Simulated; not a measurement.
Reaction (redistribution): `Cl[SiH2]I` + `[OH][AlH][CH2]F` → `FC[SiH2]I` + `[OH][AlH][Cl]`

Computed with an electronic-structure code on PBE0-D4/def2-TZVP structures; ΔE is electronic, products minus reactants. CBS: MP2 limit from def2 TZ/QZ plus the TZ coupled-cluster correction, frozen cores. This one scheme is used for every species. DFT in def2-TZVPP. Elements past krypton have def2 core potentials. For I outer-core shells are correlated without core-valence functions, which leaves a few kJ/mol of doubt a bond. One conformer a species, not always the lowest.

`Cl[SiH2]I`:

Z-matrix (Å, degrees):
```
Si
Cl 1 2.044
I 1 2.427 2 110.8
H 1 1.477 2 108.4 3 -118.9
H 1 1.477 2 108.4 3 118.9
```

`[OH][AlH][CH2]F`:

Z-matrix (Å, degrees):
```
C
Al 1 1.975
F 1 1.401 2 110.2
H 1 1.097 2 112.4 3 -120.2
H 1 1.097 2 112.4 3 120.2
O 2 1.696 1 114.3 3 179.8
H 2 1.582 1 124.2 3 -0.1
H 6 0.955 2 124.3 1 180.0
```

`FC[SiH2]I`:

Cartesian coordinates in Å:
```
F 0.949 1.418 -0.934
C 0.849 0.087 -0.567
Si -0.778 -0.252 0.335
I -0.844 0.975 2.437
H 1.707 -0.168 0.063
H 0.899 -0.528 -1.474
H -0.850 -1.705 0.630
H -1.932 0.174 -0.490
```

`[OH][AlH][Cl]`:

Cartesian coordinates in Å:
```
O -1.117 -0.467 0.441
Al 0.251 0.008 -0.419
Cl 1.755 1.106 0.543
H -1.268 -0.270 1.364
H 0.379 -0.378 -1.929
```

CCSD(T)/CBS gives -80.5 kJ/mol.

(1) Another level gave -79.7 kJ/mol. Which?
A. HF/def2-TZVPP
B. PBE-D4/def2-TZVPP
C. CCSD/def2-TZVPP
D. B2PLYP/def2-TZVPP

Largest T1 diagnostic among the species: 0.012.

## Answers

(1) D. B2PLYP -79.7, CCSD/def2-TZVPP -83.7, HF/def2-TZVPP -87.8, PBE-D4 -75.1 kJ/mol.

In def2-TZVPP, CCSD(T) changes the Hartree–Fock value by +4.7 kJ/mol (the triples alone add +0.6 kJ/mol) and MP2 changes it by +5.4 kJ/mol. From PBE to PBE0 (25 % exact exchange), in def2-TZVPP and without D4, ΔE moves by −4.0 kJ/mol.

CCSD(T)/CBS has its own doubt, a few kJ/mol and more with outer-core shells, so smaller differences from it don't rank the levels.

Wall times of runs on species here (5 to 8 atoms): PBE-D4/def2-TZVPP single point (4 runs), 0.75 to 2.3 s each on 2 to 4 threads; PBE0-D4/def2-TZVPP single point (4 runs), 0.9 to 2.9 s each on 2 to 4 threads; PBE0-D4/def2-TZVP relaxation (4 runs), 6.5 to 96 s each on 2 to 4 threads; PBE0-D4/def2-TZVP vibrational analysis (3 runs), 18 to 99 s each on 2 threads; CCSD(T)/def2-TZVPP single point (4 runs), 5.5 s to 2 min each on 2 to 4 threads. The processor was Arm Neoverse V1 (where recorded). Some hosts were shared with other jobs. The program was a development build.
